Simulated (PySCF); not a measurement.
Task: Write Cartesian coordinates for `C[NH][Ge@H]([GeH3])[O][SiH3]` as optimised with PBE0-D3(BJ)/def2-SVP.

Result: 
```xyz
17
CH11Ge2NOSi angstrom
C      2.6495   -1.4519    0.4079
N      1.8684   -0.2396    0.5031
Ge     0.7532    0.3161   -0.8209
Ge    -0.0663    2.5007   -0.1715
O     -0.6402   -0.8018   -1.0455
Si    -1.9168   -1.2409   -0.0922
H      2.9810   -1.5999   -0.6321
H      3.5617   -1.3857    1.0253
H      2.1057   -2.3682    0.7076
H      1.5756   -0.0193    1.4494
H      1.5107    0.1955   -2.1505
H     -1.2962    2.9098   -0.9980
H      1.0407    3.5538   -0.3557
H     -0.4596    2.4572    1.3176
H     -1.4630   -1.9877    1.1253
H     -2.8323   -2.1189   -0.8767
H     -2.6807   -0.0350    0.3695
```

Orientation and origin are arbitrary. Atoms count from 1 in this order. Si6 (oxygen-bound silicon) is tetrahedral (angles from 107.7° to 111.5°). O5 (oxygen bonded to Ge and Si) is bent (angle 133.7°). N2 (nitrogen bonded to C, Ge and H) has angles 122.7°, 115.8° and 113.5°, sum 352.1°, 0.22 Å off the plane of its three neighbours. Ge4 (germanium bonded to Ge and 3 H) is tetrahedral (angles from 108.6° to 111.5°).

Bonds between heavy atoms (Å): C1–N2 1.445, N2–Ge3 1.818, Ge3–Ge4 2.422, Ge3–O5 1.800, O5–Si6 1.653.

Computed with PySCF 2.14.0, PBE0-D3(BJ)/def2-SVP geometry optimisation, gas phase.

Point group: C1 (no symmetry element, even within 0.4 Å). No PBE0-D3(BJ)/def2-SVP frequencies stand behind this structure, so it isn't proved a minimum. One conformer, not necessarily the lowest (C1–N2–Ge3–Ge4 -174°, N2–Ge3–O5–Si6 65°).

On one thread of an AMD EPYC 7R43, shared host with 256 logical CPUs at a one-minute load of 94, this took 3.4 min wall and 0.90 GiB of memory at its peak. That covers the optimisation of the geometry.
